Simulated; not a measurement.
## Nudged elastic band run: BrF₃H₂HfO

The input (input.yaml):

```yaml
crystal:
  periodic: [false, false, false]
  atoms:
    - { symbol: Hf, position_ang: [0.418419, -0.381724, -0.064391] }
    - { symbol: O, position_ang: [-0.620436, -0.668691, 2.045676] }
    - { symbol: H, position_ang: [-0.819829, 0.168573, 2.508885] }
    - { symbol: F, position_ang: [1.397489, 0.049127, -1.651381] }
    - { symbol: F, position_ang: [0.030628, 1.416575, 0.527267] }
    - { symbol: F, position_ang: [-1.074411, -1.337683, -0.788695] }
    - { symbol: Br, position_ang: [2.182331, -1.814474, 1.122104] }
    - { symbol: H, position_ang: [-0.109191, -1.224802, 2.668237] }
basis:
  gaussian: { orbitals: def2-SVP }
hamiltonian:
  xc: pbe
  dispersion: d4
neb:
  order_check: false
  images: 5
  f_tol: 0.05
  max_iterations: 60
  final_atoms:
    - { symbol: Hf, position_ang: [0.49806731, -0.22786754, -0.00640019] }
    - { symbol: O, position_ang: [-0.51272169, -0.48080823, 2.12368432] }
    - { symbol: H, position_ang: [-1.4052776, -0.87980899, 2.1174419] }
    - { symbol: F, position_ang: [1.24027261, -0.26537273, -1.77035651] }
    - { symbol: F, position_ang: [0.51650931, 1.64984543, 0.36778128] }
    - { symbol: F, position_ang: [-1.24374023, -0.95830599, -0.41006639] }
    - { symbol: Br, position_ang: [2.27898792, -1.62516414, 1.20130229] }
    - { symbol: H, position_ang: [0.03290237, -1.0056168, 2.74431529] }
  initial_path:
    images:
      - { positions_ang: [[0.418419, -0.381724, -0.064391], [-0.620436, -0.668691, 2.045676], [-0.819829, 0.168573, 2.508885], [1.397489, 0.049127, -1.651381], [0.030628, 1.416575, 0.527267], [-1.074411, -1.337683, -0.788695], [2.182331, -1.814474, 1.122104], [-0.109191, -1.224802, 2.668237]] }
      - { positions_ang: [[0.29958746, -0.23270328, -0.0326108], [-0.42634153, -0.48118036, 2.17804728], [-0.87192016, -0.00523932, 2.58077956], [1.5820939, 0.03088377, -1.28666311], [-0.22747102, 1.53746682, 0.17079861], [-1.02899808, -1.37098397, -0.7854455], [1.93532228, -2.03210304, 1.03383436], [0.14272716, -1.23923962, 2.5089616]] }
      - { positions_ang: [[0.18075592, -0.08368256, -0.0008306], [-0.23224706, -0.29366971, 2.31041855], [-0.92401132, -0.17905165, 2.65267413], [1.76669879, 0.01264054, -0.92194523], [-0.48557004, 1.65835864, -0.18566978], [-0.98358517, -1.40428495, -0.78219599], [1.68831356, -2.24973208, 0.94556473], [0.39464532, -1.25367723, 2.3496862]] }
      - { positions_ang: [[0.06192438, 0.06533816, 0.0309496], [-0.03815259, -0.10615907, 2.44278983], [-0.97610247, -0.35286397, 2.72456869], [1.95130369, -0.00560269, -0.55722734], [-0.74366906, 1.77925046, -0.54213817], [-0.93817225, -1.43758592, -0.77894649], [1.44130483, -2.46736112, 0.85729509], [0.64656348, -1.26811485, 2.1904108]] }
      - { positions_ang: [[0.20730536, -0.03239707, 0.01849967], [-0.19634229, -0.23104212, 2.33642132], [-1.11916085, -0.52851231, 2.5221931], [1.71429333, -0.09219271, -0.96160373], [-0.3236096, 1.73611545, -0.23883169], [-1.04002824, -1.27782595, -0.65598645], [1.72053253, -2.18662879, 0.97196416], [0.44200977, -1.1806155, 2.37504563]] }
      - { positions_ang: [[0.35268633, -0.13013231, 0.00604974], [-0.35453199, -0.35592518, 2.23005282], [-1.26221922, -0.70416065, 2.3198175], [1.47728297, -0.17878272, -1.36598012], [0.09644985, 1.69298044, 0.0644748], [-1.14188423, -1.11806597, -0.53302642], [1.99976022, -1.90589646, 1.08663322], [0.23745607, -1.09311615, 2.55968046]] }
      - { positions_ang: [[0.49806731, -0.22786754, -0.00640019], [-0.51272169, -0.48080823, 2.12368432], [-1.4052776, -0.87980899, 2.1174419], [1.24027261, -0.26537273, -1.77035651], [0.51650931, 1.64984543, 0.36778128], [-1.24374023, -0.95830599, -0.41006639], [2.27898792, -1.62516414, 1.20130229], [0.03290237, -1.0056168, 2.74431529]] }
```

Command:

```bash
$ dft run input.yaml --threads 4 --pin off --max-ram 5120MiB --backend cpu --events-out ev --progress --plain --runs-dir out
```

Output, in part (warnings, iteration lines, the closing report on the highest movable image, with atoms numbered from 0):

```
NEB end point (image 0): max|allowed force component| = 4.367e-3 eV/Å (the criterion of neb.relax_end_points is 1.000e-2)
NEB end point (image 6): max|allowed force component| = 2.613e-2 eV/Å (the criterion of neb.relax_end_points is 1.000e-2)
NEB iter   1: max|band force component| = 1.881e1 eV/Å  barrier→ = 2.7683 eV  barrier← = 2.7679 eV  Δτ_max = 0.2000 Å  (214 SCF iters)
NEB iter   2: max|band force component| = 1.842e0 eV/Å  barrier→ = 1.5114 eV  barrier← = 1.5111 eV  Δτ_max = 0.2000 Å  (187 SCF iters)
NEB iter   3: max|band force component| = 1.175e0 eV/Å  barrier→ = 0.9397 eV  barrier← = 0.9393 eV  Δτ_max = 0.2000 Å  (185 SCF iters)
NEB iter   4: max|band force component| = 8.668e-1 eV/Å  barrier→ = 0.9241 eV  barrier← = 0.9238 eV  Δτ_max = 0.1953 Å  (179 SCF iters)
NEB iter   5: max|band force component| = 1.340e0 eV/Å  barrier→ = 0.7619 eV  barrier← = 0.7615 eV  Δτ_max = 0.0984 Å  (178 SCF iters)
NEB iter   6: max|band force component| = 1.192e0 eV/Å  barrier→ = 0.6061 eV  barrier← = 0.6058 eV  Δτ_max = 0.0991 Å  (169 SCF iters)
NEB iter   7: max|band force component| = 7.122e-1 eV/Å  barrier→ = 0.4651 eV  barrier← = 0.4648 eV  Δτ_max = 0.1008 Å  (163 SCF iters)
NEB iter   8: max|band force component| = 7.199e-1 eV/Å  barrier→ = 0.3948 eV  barrier← = 0.3944 eV  Δτ_max = 0.1003 Å  (162 SCF iters)
NEB iter   9: max|band force component| = 5.036e-1 eV/Å  barrier→ = 0.3015 eV  barrier← = 0.3012 eV  Δτ_max = 0.1003 Å  (176 SCF iters)
NEB iter  10: max|band force component| = 3.328e-1 eV/Å  barrier→ = 0.2335 eV  barrier← = 0.2332 eV  CI = image 3  Δτ_max = 0.2000 Å  (165 SCF iters)
NEB iter  11: max|band force component| = 6.087e-1 eV/Å  barrier→ = 0.1288 eV  barrier← = 0.1284 eV  CI = image 3  Δτ_max = 0.0985 Å  (172 SCF iters)
NEB iter  12: max|band force component| = 3.899e-1 eV/Å  barrier→ = 0.1036 eV  barrier← = 0.1033 eV  CI = image 3  Δτ_max = 0.0996 Å  (148 SCF iters)
NEB iter  13: max|band force component| = 3.697e-1 eV/Å  barrier→ = 0.0934 eV  barrier← = 0.0931 eV  CI = image 3  Δτ_max = 0.1005 Å  (157 SCF iters)
NEB iter  14: max|band force component| = 2.070e-1 eV/Å  barrier→ = 0.0821 eV  barrier← = 0.0818 eV  CI = image 3  Δτ_max = 0.1984 Å  (159 SCF iters)
NEB iter  15: max|band force component| = 2.342e-1 eV/Å  barrier→ = 0.0878 eV  barrier← = 0.0875 eV  CI = image 3  Δτ_max = 0.1965 Å  (155 SCF iters)
NEB iter  16: max|band force component| = 3.597e-1 eV/Å  barrier→ = 0.0808 eV  barrier← = 0.0805 eV  CI = image 3  Δτ_max = 0.1988 Å  (170 SCF iters)
NEB iter  17: max|band force component| = 5.771e-1 eV/Å  barrier→ = 0.0458 eV  barrier← = 0.0455 eV  CI = image 3  Δτ_max = 0.1004 Å  (167 SCF iters)
NEB iter  18: max|band force component| = 2.607e-1 eV/Å  barrier→ = 0.0421 eV  barrier← = 0.0417 eV  CI = image 3  Δτ_max = 0.1934 Å  (161 SCF iters)
NEB iter  19: max|band force component| = 1.079e0 eV/Å  barrier→ = 0.0470 eV  barrier← = 0.0467 eV  CI = image 4  Δτ_max = 0.1973 Å  (161 SCF iters)
NEB iter  20: max|band force component| = 5.639e-1 eV/Å  barrier→ = 0.0657 eV  barrier← = 0.0653 eV  CI = image 4  Δτ_max = 0.1871 Å  (163 SCF iters)
NEB iter  21: max|band force component| = 5.515e-1 eV/Å  barrier→ = 0.1171 eV  barrier← = 0.1167 eV  CI = image 4  Δτ_max = 0.0995 Å  (172 SCF iters)
NEB iter  22: max|band force component| = 3.643e-1 eV/Å  barrier→ = 0.0497 eV  barrier← = 0.0494 eV  CI = image 4  Δτ_max = 0.1961 Å  (165 SCF iters)
NEB iter  23: max|band force component| = 1.517e0 eV/Å  barrier→ = 0.0217 eV  barrier← = 0.0213 eV  CI = image 5  Δτ_max = 0.1954 Å  (169 SCF iters)
NEB iter  24: max|band force component| = 1.691e0 eV/Å  barrier→ = 0.0600 eV  barrier← = 0.0597 eV  CI = image 4  Δτ_max = 0.1968 Å  (163 SCF iters)
NEB iter  25: max|band force component| = 6.809e-1 eV/Å  barrier→ = 0.0735 eV  barrier← = 0.0731 eV  CI = image 5  Δτ_max = 0.1993 Å  (164 SCF iters)
NEB iter  26: max|band force component| = 1.032e0 eV/Å  barrier→ = 0.0767 eV  barrier← = 0.0764 eV  CI = image 4  Δτ_max = 0.1013 Å  (169 SCF iters)
NEB iter  27: max|band force component| = 5.715e-1 eV/Å  barrier→ = 0.0384 eV  barrier← = 0.0380 eV  CI = image 4  Δτ_max = 0.1978 Å  (165 SCF iters)
NEB iter  28: max|band force component| = 1.419e-1 eV/Å  barrier→ = 0.0289 eV  barrier← = 0.0285 eV  CI = image 4  Δτ_max = 0.0926 Å  (163 SCF iters)
NEB iter  29: max|band force component| = 5.705e-2 eV/Å  barrier→ = 0.0263 eV  barrier← = 0.0259 eV  CI = image 4  Δτ_max = 0.0290 Å  (153 SCF iters)
NEB iter  30: max|band force component| = 2.835e-2 eV/Å  barrier→ = 0.0258 eV  barrier← = 0.0255 eV  CI = image 4  Δτ_max = 0.0000 Å  (419 SCF iters)
Total energy: -81557.17282892 eV, -2997.1708200257 hartree
Atom 0 at     0.490692    -0.299756    -0.048070 Å, force     0.003093    -0.014003    -0.003627 eV/Å
Atom 1 at    -0.507997    -0.644570     2.053711 Å, force     0.028145    -0.008654    -0.011072 eV/Å
Atom 2 at    -1.360227    -0.347215     2.420754 Å, force    -0.018568     0.005466     0.010730 eV/Å
Atom 3 at     1.384268    -0.125457    -1.730319 Å, force    -0.000886     0.001950    -0.000608 eV/Å
Atom 4 at     0.335359     1.553154     0.432006 Å, force    -0.002495     0.010456     0.002937 eV/Å
Atom 5 at    -1.169007    -1.056763    -0.654405 Å, force     0.001664     0.000650     0.000813 eV/Å
Atom 6 at     2.244356    -1.745775     1.150602 Å, force    -0.003753     0.000459    -0.000191 eV/Å
Atom 7 at    -0.012444    -1.126716     2.743422 Å, force    -0.007199     0.003676     0.001018 eV/Å
Dipole moment:    -0.565440    -0.084725     0.967674 e Å
```

It converged. A vibrational analysis at the climbing image gives one clearly imaginary mode, 204i cm⁻¹: a first-order saddle point.

Final band:

```
image  path coordinate (Å)  energy (kJ/mol)
    0                 0.00              0.0
    1                 0.25              0.4
    2                 0.50              1.2
    3                 0.75              1.9
    4                 1.00              2.5
    5                 1.41              1.1
    6                 1.82              0.0
```

Run time: 4.7 min on 4 threads of Arm Neoverse V1 (shared host), peak memory 0.21 GiB.
